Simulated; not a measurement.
## Nudged elastic band run: F3H6NSi

The input (input.yaml):

```yaml
crystal:
  periodic: [false, false, false]
  atoms:
    - { symbol: Si, position_ang: [-1.45688, -0.040812, -0.893785] }
    - { symbol: H, position_ang: [-1.869375, 0.985856, 0.11822] }
    - { symbol: F, position_ang: [-0.509845, -1.263529, -0.19578] }
    - { symbol: F, position_ang: [-2.884739, -0.914849, -1.012577] }
    - { symbol: H, position_ang: [-1.179049, 0.2079, -2.341461] }
    - { symbol: H, position_ang: [0.964533, 0.682129, 0.062603] }
    - { symbol: F, position_ang: [0.354532, 1.059606, -0.767784] }
    - { symbol: H, position_ang: [1.412755, 0.378073, 2.011081] }
    - { symbol: "N", position_ang: [1.564266, -0.002637, 1.067851] }
    - { symbol: H, position_ang: [2.567342, -0.202782, 0.963231] }
    - { symbol: H, position_ang: [1.036361, -0.888855, 0.988398] }
basis:
  gaussian: { orbitals: cc-pVDZ }
hamiltonian:
  xc: pbe
  dispersion: d4
neb:
  order_check: false
  images: 7
  f_tol: 0.05
  max_iterations: 60
  final_atoms:
    - { symbol: Si, position_ang: [-1.18781515, -0.21550342, -1.42944274] }
    - { symbol: H, position_ang: [-1.02463129, 0.67614253, 1.88436268] }
    - { symbol: F, position_ang: [-0.51014591, -1.4991587, -0.66314403] }
    - { symbol: F, position_ang: [-2.52374417, 0.23225089, -0.59663897] }
    - { symbol: H, position_ang: [-1.52398683, -0.56196922, -2.83347317] }
    - { symbol: H, position_ang: [1.65981998, 0.65057527, 0.19622334] }
    - { symbol: F, position_ang: [-0.11144208, 1.02273184, -1.37865408] }
    - { symbol: H, position_ang: [-0.29069349, 0.51128062, 1.71313986] }
    - { symbol: "N", position_ang: [2.09179012, -0.11026361, 0.7421248] }
    - { symbol: H, position_ang: [1.9934645, 0.18650609, 1.72477062] }
    - { symbol: H, position_ang: [1.42728534, -0.8924923, 0.64072868] }
  initial_path:
    images:
      - { positions_ang: [[-1.45688, -0.040812, -0.893785], [-1.869375, 0.985856, 0.11822], [-0.509845, -1.263529, -0.19578], [-2.884739, -0.914849, -1.012577], [-1.179049, 0.2079, -2.341461], [0.964533, 0.682129, 0.062603], [0.354532, 1.059606, -0.767784], [1.412755, 0.378073, 2.011081], [1.564266, -0.002637, 1.067851], [2.567342, -0.202782, 0.963231], [1.036361, -0.888855, 0.988398]] }
      - { positions_ang: [[-1.42264254, -0.05452834, -0.91414245], [-1.58855034, 0.81094025, 0.27941368], [-0.64008255, -1.35975294, -0.42888919], [-2.87887535, -0.73545939, -0.88113185], [-1.24171399, 0.3486003, -2.28316639], [1.05201632, 0.54005686, -0.00119086], [0.42966112, 0.82835253, -0.87663921], [1.09551563, 0.34297188, 1.80426815], [1.54310265, 0.0347687, 1.08372927], [2.41584079, 0.08728086, 1.09355394], [1.23562927, -0.8431307, 1.12419192]] }
      - { positions_ang: [[-1.38840508, -0.06824468, -0.9344999], [-1.30772569, 0.63602451, 0.44060736], [-0.77032009, -1.45597689, -0.66199837], [-2.8730117, -0.55606979, -0.7496867], [-1.30437899, 0.48930059, -2.22487178], [1.13949963, 0.39798473, -0.06498472], [0.50479025, 0.59709905, -0.98549442], [0.77827625, 0.30787076, 1.59745529], [1.5219393, 0.0721744, 1.09960753], [2.26433957, 0.37734371, 1.22387687], [1.43489755, -0.79740639, 1.25998584]] }
      - { positions_ang: [[-1.35416762, -0.08196102, -0.95485735], [-1.02690103, 0.46110876, 0.60180104], [-0.90055764, -1.55220083, -0.89510756], [-2.86714805, -0.37668018, -0.61824156], [-1.36704398, 0.63000089, -2.16657716], [1.22698295, 0.25591259, -0.12877858], [0.57991937, 0.36584558, -1.09434964], [0.46103688, 0.27276964, 1.39064244], [1.50077595, 0.1095801, 1.1154858], [2.11283836, 0.66740657, 1.35419981], [1.63416582, -0.75168209, 1.39577976]] }
      - { positions_ang: [[-1.31993016, -0.09567736, -0.9752148], [-0.74607638, 0.28619302, 0.76299472], [-1.03079518, -1.64842478, -1.12821675], [-2.8612844, -0.19729058, -0.48679641], [-1.42970897, 0.77070119, -2.10828255], [1.31446626, 0.11384046, -0.19257244], [0.6550485, 0.1345921, -1.20320485], [0.1437975, 0.23766852, 1.18382958], [1.4796126, 0.1469858, 1.13136406], [1.96133714, 0.95746942, 1.48452275], [1.83343409, -0.70595778, 1.53157368]] }
      - { positions_ang: [[-1.28690141, -0.12563388, -1.08877179], [-0.81571511, 0.38368039, 1.04333671], [-0.90063286, -1.61110826, -1.01194857], [-2.77689934, -0.08990521, -0.51425705], [-1.45327844, 0.43753359, -2.28958021], [1.40080469, 0.24802416, -0.09537349], [0.46342585, 0.35662704, -1.24706716], [0.03517475, 0.30607155, 1.31615715], [1.63265698, 0.08267345, 1.03405425], [1.96936898, 0.76472859, 1.54458471], [1.7318969, -0.75259141, 1.30886243]] }
      - { positions_ang: [[-1.25387266, -0.15559039, -1.20232877], [-0.88535384, 0.48116777, 1.3236787], [-0.77047055, -1.57379174, -0.89568039], [-2.69251429, 0.01748016, -0.54171769], [-1.4768479, 0.10436599, -2.47087786], [1.48714312, 0.38220786, 0.00182545], [0.27180321, 0.57866197, -1.29092946], [-0.073448, 0.37447457, 1.44848472], [1.78570136, 0.0183611, 0.93674443], [1.97740082, 0.57198776, 1.60464668], [1.63035972, -0.79922504, 1.08615118]] }
      - { positions_ang: [[-1.22084391, -0.1855469, -1.31588576], [-0.95499257, 0.57865515, 1.60402069], [-0.64030823, -1.53647522, -0.77941221], [-2.60812923, 0.12486552, -0.56917833], [-1.50041737, -0.22880162, -2.65217552], [1.57348155, 0.51639156, 0.0990244], [0.08018056, 0.80069691, -1.33479177], [-0.18207075, 0.4428776, 1.58081229], [1.93874574, -0.04595125, 0.83943461], [1.98543266, 0.37924692, 1.66470865], [1.52882253, -0.84585867, 0.86343993]] }
      - { positions_ang: [[-1.18781515, -0.21550342, -1.42944274], [-1.02463129, 0.67614253, 1.88436268], [-0.51014591, -1.4991587, -0.66314403], [-2.52374417, 0.23225089, -0.59663897], [-1.52398683, -0.56196922, -2.83347317], [1.65981998, 0.65057527, 0.19622334], [-0.11144208, 1.02273184, -1.37865408], [-0.29069349, 0.51128062, 1.71313986], [2.09179012, -0.11026361, 0.7421248], [1.9934645, 0.18650609, 1.72477062], [1.42728534, -0.8924923, 0.64072868]] }
```

Command:

```bash
$ dft run input.yaml --threads 2 --pin off --max-ram 3072MiB --backend cpu --events-out ev --progress --plain --runs-dir out
```

Output, in part (warnings, iteration lines, the closing report on the highest movable image, with atoms numbered from 0):

```
NEB end point (image 0): max|allowed force component| = 1.379e-2 eV/Å (the criterion of neb.relax_end_points is 1.000e-2)
NEB end point (image 8): max|allowed force component| = 1.006e-2 eV/Å (the criterion of neb.relax_end_points is 1.000e-2)
NEB iter   1: max|band force component| = 1.675e1 eV/Å  barrier→ = 3.6510 eV  barrier← = 3.7247 eV  Δτ_max = 0.2000 Å  (243 SCF iters)
NEB iter   2: max|band force component| = 2.766e0 eV/Å  barrier→ = 1.3291 eV  barrier← = 1.4028 eV  Δτ_max = 0.2000 Å  (218 SCF iters)
NEB iter   3: max|band force component| = 1.981e0 eV/Å  barrier→ = 0.9256 eV  barrier← = 0.9993 eV  Δτ_max = 0.2000 Å  (212 SCF iters)
NEB iter   4: max|band force component| = 1.815e0 eV/Å  barrier→ = 0.7721 eV  barrier← = 0.8458 eV  Δτ_max = 0.1993 Å  (203 SCF iters)
NEB iter   5: max|band force component| = 2.209e0 eV/Å  barrier→ = 0.6934 eV  barrier← = 0.7670 eV  Δτ_max = 0.1013 Å  (206 SCF iters)
NEB iter   6: max|band force component| = 1.071e0 eV/Å  barrier→ = 0.6353 eV  barrier← = 0.7090 eV  Δτ_max = 0.1104 Å  (202 SCF iters)
NEB iter   7: max|band force component| = 4.517e-1 eV/Å  barrier→ = 0.5543 eV  barrier← = 0.6280 eV  CI = image 4  Δτ_max = 0.1486 Å  (201 SCF iters)
NEB iter   8: max|band force component| = 6.247e-1 eV/Å  barrier→ = 0.6510 eV  barrier← = 0.7246 eV  CI = image 4  Δτ_max = 0.0761 Å  (204 SCF iters)
NEB iter   9: max|band force component| = 3.970e-1 eV/Å  barrier→ = 0.6164 eV  barrier← = 0.6901 eV  CI = image 4  Δτ_max = 0.1519 Å  (207 SCF iters)
NEB iter  10: max|band force component| = 3.054e-1 eV/Å  barrier→ = 0.6064 eV  barrier← = 0.6800 eV  CI = image 4  Δτ_max = 0.1504 Å  (199 SCF iters)
NEB iter  11: max|band force component| = 3.273e-1 eV/Å  barrier→ = 0.5903 eV  barrier← = 0.6640 eV  CI = image 4  Δτ_max = 0.0754 Å  (201 SCF iters)
NEB iter  12: max|band force component| = 2.233e-1 eV/Å  barrier→ = 0.5937 eV  barrier← = 0.6674 eV  CI = image 4  Δτ_max = 0.0432 Å  (202 SCF iters)
NEB iter  13: max|band force component| = 2.788e-1 eV/Å  barrier→ = 0.5922 eV  barrier← = 0.6659 eV  CI = image 4  Δτ_max = 0.0216 Å  (203 SCF iters)
NEB iter  14: max|band force component| = 2.049e-1 eV/Å  barrier→ = 0.5880 eV  barrier← = 0.6616 eV  CI = image 4  Δτ_max = 0.0434 Å  (201 SCF iters)
NEB iter  15: max|band force component| = 1.808e-1 eV/Å  barrier→ = 0.5852 eV  barrier← = 0.6588 eV  CI = image 4  Δτ_max = 0.0433 Å  (202 SCF iters)
NEB iter  16: max|band force component| = 3.279e-1 eV/Å  barrier→ = 0.5849 eV  barrier← = 0.6586 eV  CI = image 4  Δτ_max = 0.0216 Å  (201 SCF iters)
NEB iter  17: max|band force component| = 1.649e-1 eV/Å  barrier→ = 0.5841 eV  barrier← = 0.6577 eV  CI = image 4  Δτ_max = 0.0216 Å  (206 SCF iters)
NEB iter  18: max|band force component| = 7.994e-2 eV/Å  barrier→ = 0.5840 eV  barrier← = 0.6577 eV  CI = image 4  Δτ_max = 0.0351 Å  (199 SCF iters)
NEB iter  19: max|band force component| = 4.304e-2 eV/Å  barrier→ = 0.5842 eV  barrier← = 0.6578 eV  CI = image 4  Δτ_max = 0.0000 Å  (391 SCF iters)
Total energy: -17605.44716022 eV, -646.9882497375 hartree
Atom 0 at    -1.126729    -0.025125    -0.842470 Å, force    -0.004611     0.018259     0.015912 eV/Å
Atom 1 at    -0.942006     0.500712     0.705917 Å, force     0.005773    -0.002574    -0.014379 eV/Å
Atom 2 at    -0.398360    -1.509636    -0.401635 Å, force     0.000693    -0.003819    -0.002754 eV/Å
Atom 3 at    -2.762829     0.173173    -0.490885 Å, force    -0.006096    -0.010290     0.002220 eV/Å
Atom 4 at    -1.354708    -0.301709    -2.305947 Å, force    -0.001550    -0.000185    -0.006752 eV/Å
Atom 5 at     1.559110     0.578218     0.099769 Å, force     0.010943     0.005197    -0.006329 eV/Å
Atom 6 at     0.226181     1.019518    -1.190950 Å, force     0.008657    -0.005345     0.000072 eV/Å
Atom 7 at     0.211696     0.286277     1.034189 Å, force     0.028159    -0.003242     0.015379 eV/Å
Atom 8 at     1.334640     0.027231     0.953722 Å, force    -0.043327     0.003720    -0.015695 eV/Å
Atom 9 at     1.943212     0.221941     1.757426 Å, force    -0.001833    -0.001689     0.005446 eV/Å
Atom 10 at     1.309693    -0.970500     0.680862 Å, force     0.003190    -0.000031     0.006880 eV/Å
Dipole moment:     1.315076     0.052378     0.877794 e Å
```

It converged. A vibrational analysis at the climbing image gives one clearly imaginary mode, 138i cm⁻¹: a first-order saddle point. The orbitals stay closed-shell, which can raise the energy where a bond breaks towards radicals; this wasn't checked here.

Final band (atoms are numbered from 1 in the order of the input):

| image | path coordinate (Å) | energy (eV) | Si1–H2 (Å) | H8–N9 (Å) | H2–H8 (Å) |
| --- | --- | --- | --- | --- | --- |
| 0 | 0.00 | 0.00 | 1.50 | 1.03 | 3.84 |
| 1 | 0.84 | 0.02 | 1.50 | 1.03 | 3.13 |
| 2 | 1.68 | 0.07 | 1.51 | 1.03 | 2.42 |
| 3 | 2.52 | 0.38 | 1.55 | 1.05 | 1.68 |
| 4 | 3.37 | 0.58 | 1.65 | 1.16 | 1.22 |
| 5 | 3.98 | 0.39 | 2.00 | 1.62 | 0.86 |
| 6 | 4.60 | 0.29 | 2.32 | 2.18 | 0.78 |
| 7 | 5.21 | -0.03 | 2.88 | 2.50 | 0.77 |
| 8 | 5.82 | -0.07 | 3.44 | 2.65 | 0.77 |

The run took 4.2 min on 2 threads of Arm Neoverse V1, on a shared host, peak memory 0.15 GiB.
